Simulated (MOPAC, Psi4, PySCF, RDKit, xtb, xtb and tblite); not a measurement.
Internal rotation in SMILES C(=Cc1cccs1)c1cccnc1 (C11H9NS). Scanned: dihedral C2–C1–C8–C9; all other coordinates were relaxed at GFN2-xTB. Points at φ and −φ are mirror images.

Geometry of the scan point at 60° (Å):
```
22

C     -0.1930    -0.4284    -0.5160
C      0.6736     0.3316     0.1633
C      2.0741     0.4395    -0.1211
C      2.9968     1.2109     0.5375
C      4.2981     1.0936     0.0138
C      4.3619     0.2351    -1.0373
S      2.8327    -0.4506    -1.4121
C     -1.6001    -0.5615    -0.1511
C     -2.4590     0.5352    -0.1087
C     -3.7913     0.3398     0.2108
C     -4.2272    -0.9535     0.4564
N     -3.4292    -2.0068     0.3987
C     -2.1613    -1.8174     0.0948
H      0.1641    -1.0742    -1.3087
H      0.3246     0.9388     0.9898
H      2.7435     1.8418     1.3711
H      5.1494     1.6241     0.4017
H      5.2168    -0.0418    -1.6218
H     -2.0778     1.5240    -0.3223
H     -4.4794     1.1702     0.2533
H     -5.2600    -1.1623     0.7022
H     -1.5477    -2.7087     0.0586
```

- GFN2-xTB (xtb and tblite)
- PBE/def2-SVP // GFN2-xTB (Psi4)
- PBE-D3(BJ)/def2-SVP // GFN2-xTB (Psi4)
- UFF // GFN2-xTB (RDKit)
- AM1, restricted, heats of formation // GFN2-xTB (MOPAC)
- GFN1-xTB // GFN2-xTB (xtb)
- RKS-B3LYP/6-31G* = PySCF with restricted B3LYP/6-31G*, spherical d, density fitting // GFN2-xTB
- RKS-B3LYP/LANL2DZ = PySCF with restricted B3LYP/LANL2DZ, with its core potentials past Ne // GFN2-xTB

Least-squares fit of E(φ) = a0 + Σ (a_n cos nφ + b_n sin nφ), n = 1 to 4, to the 24 scan points, in kJ/mol above the lowest point of each profile (levels whose profile four harmonics don't fit are not listed):

```tsv
method	a0	a1	b1	a2	b2	a3	b3	a4	b4	rms of fit
GFN2-xTB	7.48	0.11	0.00	-9.12	0.00	-0.02	0.00	1.79	0.00	0.04
PBE/def2-SVP	12.08	-0.32	0.00	-13.05	0.00	-0.47	0.00	1.92	0.00	0.12
PBE-D3(BJ)/def2-SVP	12.17	-0.30	0.00	-13.20	0.00	-0.51	0.00	2.00	0.00	0.13
UFF	6.42	0.05	0.00	-8.86	0.00	0.15	0.00	3.73	0.00	0.17
AM1	3.92	-0.11	0.00	-4.87	0.00	0.05	0.00	0.82	0.00	0.23
GFN1-xTB	7.60	-0.07	0.00	-8.90	0.00	-0.10	0.00	1.49	0.00	0.04
RKS-B3LYP/6-31G*	9.59	-0.26	0.00	-10.94	0.00	-0.43	0.00	2.06	0.00	0.04
RKS-B3LYP/LANL2DZ	11.37	-0.14	0.00	-12.67	0.00	-0.30	0.00	1.77	0.00	0.04
```
